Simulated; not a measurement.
PBE-D3(BJ) against CCSD(T) for [HgH3]−, multiplicity 1. Each level is taken at its own relaxed geometries (where no basis is named, def2-TZVPD with def2 ECPs; no orbitals frozen; DFT functionals carry a dispersion term only where D3 is named).

The structure compared is the lowest at CCSD(T) among those that both levels reach and that pass the checks made (modes over 15 cm⁻¹, clear bonding, no singlet with degenerate open orbitals and, where defined, T1 under 0.022 for singlets or 0.03 for open shells and <S²> within 0.1 of the pure value). Its geometry at CCSD(T):

```xyz
4

Hg     0.0000     0.0000     0.0001
H      1.7540     0.0000     0.0000
H     -0.8770     1.5190     0.0000
H     -0.8770    -1.5190     0.0000
```
Charge -1, spin multiplicity 1.

```tsv
quantity	HF	PBE-D3(BJ)	PBE0-D3(BJ)	MP2	CCSD(T)	PBE-D3(BJ) − CCSD(T)
mean Hg–H bond (Å)	1.797	1.775	1.764	1.720	1.754	+0.021
highest mode (cm⁻¹)	1582	1543	1610	1756	1625	-82
harmonic zero-point energy (kcal/mol)	8.53	8.17	8.54	9.12	8.56	-0.39
```

The ab initio and DFT runs are restricted. Only some starts were tried; other isomers or loose complexes may lie lower. Modes are matched by rank, not by symmetry. 

CCSD(T) is a level with limits of its own, so these are differences from it and not errors. Differences are taken before rounding.
Like structures have the same bonds, angles within 12° and torsions within 30°; open shells and d-metal species must also agree within 0.045 Å and 12 % in the top mode, and such a diatomic may not be both longer by over 0.015 Å and stiffer by over 3 % at one level, to screen out the grossest mismatches of electronic state.
Spin–orbit coupling is left out, which matters for heavy atoms.
CCSD(T): Frozen orbitals beyond the core potentials: 0.
Bonds are judged by distance (1.2 times the sum of covalent radii, 1.32 for bridging hydrogen, 1.5 where pieces are held stiffly; atoms across a flat four-ring of two O, N, S or halogen bridges, and doubly bridged s-block atoms, are not joined).
